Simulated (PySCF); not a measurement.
CH8O2Si2. Atoms are numbered in the order given.

```xyz
13

Si     1.6928     0.9235    -0.0139
Si    -0.3539    -0.2238     0.0232
C     -1.7475     0.8211    -0.6706
O     -0.2716    -1.6730    -0.8142
O     -0.5949    -0.6289     1.6190
H      2.0382     1.3014    -1.4235
H      2.7994     0.0720     0.5204
H      1.6305     2.1871     0.7866
H     -1.8761     1.7426    -0.0797
H     -2.7043     0.2715    -0.6511
H     -1.5521     1.1219    -1.7139
H     -0.4566    -1.6451    -1.7598
H     -1.2072    -1.3589     1.7763
```
Charge 0, spin multiplicity 1.

Geometry optimised at r2SCAN-D4/def2-SVP. This is a generated structure with no PubChem entry under its InChIKey; it may be hypothetical. The values are those of a single conformer.

Method: CAM-B3LYP/def2-TZVP (PySCF).

ESP charges are fitted to the potential on shells at 1.4 to 2.0 van der Waals radii. Atomic charges (e):

| atom | meta-Löwdin | Mulliken | Löwdin | IAO | ESP fit |
|---|---|---|---|---|---|
| Si1 | 0.18 | 0.06 | 0.16 | 0.27 | 0.00 |
| Si2 | 1.15 | 0.60 | -0.09 | 1.27 | 0.99 |
| C3 | -0.63 | -0.50 | -0.46 | -0.77 | -0.89 |
| O4 | -0.77 | -0.53 | -0.13 | -0.81 | -0.76 |
| O5 | -0.76 | -0.54 | -0.12 | -0.80 | -0.74 |
| H6 | -0.09 | -0.05 | -0.04 | -0.12 | -0.06 |
| H7 | -0.08 | -0.04 | -0.03 | -0.11 | -0.02 |
| H8 | -0.08 | -0.04 | -0.04 | -0.11 | -0.03 |
| H9 | 0.13 | 0.14 | 0.13 | 0.16 | 0.22 |
| H10 | 0.12 | 0.13 | 0.13 | 0.15 | 0.21 |
| H11 | 0.12 | 0.13 | 0.13 | 0.15 | 0.20 |
| H12 | 0.35 | 0.32 | 0.18 | 0.37 | 0.43 |
| H13 | 0.35 | 0.32 | 0.18 | 0.36 | 0.45 |

Computed Mayer and Wiberg (Löwdin basis) orders of the bonds:
```json
[
 {"bond": "Si1–Si2", "Mayer": "0.93", "Wiberg": "1.04"},
 {"bond": "Si2–C3", "Mayer": "0.93", "Wiberg": "1.19"},
 {"bond": "Si2–O4", "Mayer": "1.13", "Wiberg": "1.61"},
 {"bond": "Si2–O5", "Mayer": "1.20", "Wiberg": "1.64"},
 {"bond": "Si1–H6", "Mayer": "0.95", "Wiberg": "0.96"},
 {"bond": "Si1–H7", "Mayer": "0.96", "Wiberg": "0.96"},
 {"bond": "Si1–H8", "Mayer": "0.95", "Wiberg": "0.96"},
 {"bond": "C3–H9", "Mayer": "0.95", "Wiberg": "0.90"},
 {"bond": "C3–H10", "Mayer": "0.95", "Wiberg": "0.90"},
 {"bond": "C3–H11", "Mayer": "0.95", "Wiberg": "0.90"},
 {"bond": "O4–H12", "Mayer": "0.88", "Wiberg": "1.02"},
 {"bond": "O5–H13", "Mayer": "0.88", "Wiberg": "1.01"}
]
```
